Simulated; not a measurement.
C₃H₇O, charge -1, singlet, at a GFN2-xTB geometry (a state made from the parent by changing its charge) (a gas-phase anion, which may not be bound at this level), atoms displaced at random by about 0.08 Å a coordinate; R2SCAN/6-31G, gradient.

Input for the program:
Input:
```yaml
crystal:
  periodic: [false, false, false]
  atoms:
    - {symbol: C, position_ang: [-1.04102761, -0.76856811, -0.08393364]}
    - {symbol: C, position_ang: [-0.24840157, 0.43661408, -0.27974063]}
    - {symbol: C, position_ang: [1.37421597, -0.27552982, -0.23882717]}
    - {symbol: O, position_ang: [-0.00404239, 1.26873967, 0.57961817]}
    - {symbol: H, position_ang: [-1.08555828, -1.21234908, 0.88983303]}
    - {symbol: H, position_ang: [-1.01873585, -1.60979867, -0.69601238]}
    - {symbol: H, position_ang: [-2.10620575, -0.53567777, -0.11613523]}
    - {symbol: H, position_ang: [-0.27871463, 0.68086591, -1.40759973]}
    - {symbol: H, position_ang: [1.63584631, -0.88967650, 0.86008432]}
    - {symbol: H, position_ang: [1.37453140, -1.31431337, -0.96536817]}
    - {symbol: H, position_ang: [2.23446070, 0.45268100, -0.34866418]}
basis:
  gaussian:
    orbitals: 6-31G
hamiltonian:
  xc: r2scan
total_charge: -1
output: {forces: true}
```

Output, abridged:

```
Functional definition: r2SCAN
681 factors; integrals over basis functions are off by at most 2.1e-4 eV
mean field evaluation 1: about -5260.5324 eV, gradient 3.9e1 eV
mean field evaluation 2: about -5248.0795 eV, gradient 8.5e1 eV
mean field evaluation 4: about -5263.9105 eV, gradient 4.4e0 eV
mean field evaluation 8: about -5263.9449 eV, gradient 5.0e-1 eV
mean field evaluation 16: about -5263.9456 eV, gradient 2.6e-5 eV
mean field -5263.94557758 eV, -193.4464319456 hartree, gradient 2.6e-5 eV, S^2 0.000000; 0 other end points of the search recorded, 0 dependent functions left out
the calculation of the forces begins
reference -5263.94558364 eV, -193.4464321684 hartree; 17, 17 occupied and 33, 33 virtual orbitals, 681 factors
Total energy: -5263.94558364 eV, -193.4464321684 hartree
Atom 0 at    -1.041028    -0.768568    -0.083934 Å, force    -4.002927    -0.505763     1.575602 eV/Å
Atom 1 at    -0.248402     0.436614    -0.279741 Å, force     5.739315    -4.396283    -3.738414 eV/Å
Atom 2 at     1.374216    -0.275530    -0.238827 Å, force     0.571003    -5.248532    -0.141360 eV/Å
Atom 3 at    -0.004042     1.268740     0.579618 Å, force    -2.093249     6.884323     5.400153 eV/Å
Atom 4 at    -1.085558    -1.212349     0.889833 Å, force     1.187897     0.009915     1.525731 eV/Å
Atom 5 at    -1.018736    -1.609799    -0.696012 Å, force     1.037595    -1.380390    -2.110335 eV/Å
Atom 6 at    -2.106206    -0.535678    -0.116135 Å, force    -1.076409     0.687231    -0.434914 eV/Å
Atom 7 at    -0.278715     0.680866    -1.407600 Å, force    -0.438850     0.343639    -0.067790 eV/Å
Atom 8 at     1.635846    -0.889676     0.860084 Å, force    -1.144645     1.956038    -2.382568 eV/Å
Atom 9 at     1.374531    -1.314313    -0.965368 Å, force     1.056627     2.243197     0.806214 eV/Å
Atom 10 at     2.234461     0.452681    -0.348664 Å, force    -0.836358    -0.593375    -0.432318 eV/Å
Dipole moment:    -0.289755    -0.485402    -0.167258 e Å
```
